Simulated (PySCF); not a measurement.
## Computed properties of Ga(F)2(OH)(NH3) (F2GaH4NO), SMILES N.[OH][Ga]([F])[F] (of its parts, which are bonded in the computed structure), neutral, multiplicity 1

Ga(F)2(OH)(NH3) (F₂GaH₄NO), SMILES N.[OH][Ga]([F])[F] (of its parts, which are bonded in the computed structure), neutral, multiplicity 1. Geometry: PBE0-D3(BJ)/def2-SVP. The structure was generated by enumeration; whether it is a known compound was not checked. One conformer was computed; it need not be the lowest. All values are computed for the isolated molecule unless a solvent is named; none is compared with measurement here.

**Structure.** The optimised structure has Cs symmetry. All 21 harmonic modes at PBE0-D3(BJ)/def2-SVP (PySCF) are real, so it is a minimum.

**Vibrations.** The strongest infrared lines (harmonic, unscaled, degenerate partners summed) lie at 1195 cm⁻¹ (209 km/mol, H 82 %, N 18 %), 728 cm⁻¹ (162 km/mol, O 48 %, Ga 27 %, F 18 %), 712 cm⁻¹ (118 km/mol, F 62 %, Ga 28 %, H 9 %). The softest mode is at 87 cm⁻¹ and the zero-point energy is 35.5 kcal/mol.

**Electronic structure.** PBE0/def2-TZVP (PySCF) places the frontier levels at -8.51 and -0.48 eV, a gap of 8.03 eV, and gives a dipole moment of 4.98 D and a mean polarisability of 36.1 bohr³. PBE/def2-TZVP (PySCF) at the same geometry gives -6.72 and -1.36 eV, so its gap is 2.67 eV narrower. An orbital gap is neither the optical nor the fundamental gap.

**Excitations.** TDDFT-ωB97X/def2-SVPD (PySCF) has S1 at 7.18 eV (173 nm, f = 0.053, bright); the most intense of the 9 singlets computed lies at 8.99 eV (f = 0.19). T1 (TDA) is at 6.81 eV. TDDFT-PBE/def2-SVPD (PySCF) puts S1 at 5.38 eV. No vertical singlet excitation falls in the visible range (under 3.1 eV).

**NMR.** GIAO shifts at B3LYP/pcSseg-1 (PySCF) (non-relativistic, atoms alike by connectivity averaged): ¹H from 0.7 to 2.4 ppm against TMS; ¹⁹F at -209.4 ppm against CFCl3.
